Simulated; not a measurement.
Consider the formal hydrolysis of the Al–C bond: `[CH3][Al]([Cl])[Br]` + H₂O → `[OH][Al]([Cl])[Br]` + CH₄.

Program: an electronic-structure code. Geometries: PBE0-D4/def2-TZVP. ΔE: electronic, gas phase. CCSD(T)/CBS adds triple-zeta CCSD(T) − MP2 to the extrapolated MP2 energy (def2 sets, frozen cores). This one scheme is used for every species. DFT in def2-TZVPP. For Br outer-core shells are correlated without core-valence functions, which leaves a few kJ/mol of doubt a bond. Scalar relativity is left out up to krypton. One conformer a species, not always the lowest.

CCSD(T)/CBS gives -1.33 eV.

(1) Another level gave -1.27 eV. Which?
A. PBE/def2-TZVPP
B. ωB97X-V/def2-TZVPP
C. BHLYP/def2-TZVPP
D. BLYP/def2-TZVPP

Largest T1 diagnostic among the species: 0.009.

Answers

(1) A. PBE -1.27, BLYP -1.40, ωB97X-V -1.35, BHLYP -1.44 eV.

Leaving LDA and LC-ωPBE aside and taking each functional with its dispersion term where it has one, the values, not all of them listed here, spread over 0.16 eV, from BHLYP-D4 to PBE-D4. At CCSD(T), def2-SVP lies −0.11 eV from the extrapolated value and def2-TZVPP −0.03 eV. From BLYP to BHLYP (50 % exact exchange), in def2-TZVPP and without D4, ΔE moves by −0.04 eV.

CCSD(T)/CBS has its own doubt, a few kJ/mol and more with outer-core shells, so smaller differences from it don't rank the levels.

Wall-clock times of runs on species here (3 to 7 atoms): PBE-D4/def2-TZVPP single point (4 runs), 0.25 to 4.4 s each; PBE0-D4/def2-TZVPP single point (4 runs), 0.2 to 6.5 s each; PBE0-D4/def2-TZVP relaxation (4 runs), 0.8 to 52 s each; PBE0-D4/def2-TZVP vibrational analysis (4 runs), 0.8 s to 3.4 min each. They ran on 2 threads (processor not recorded). The program was a development build.
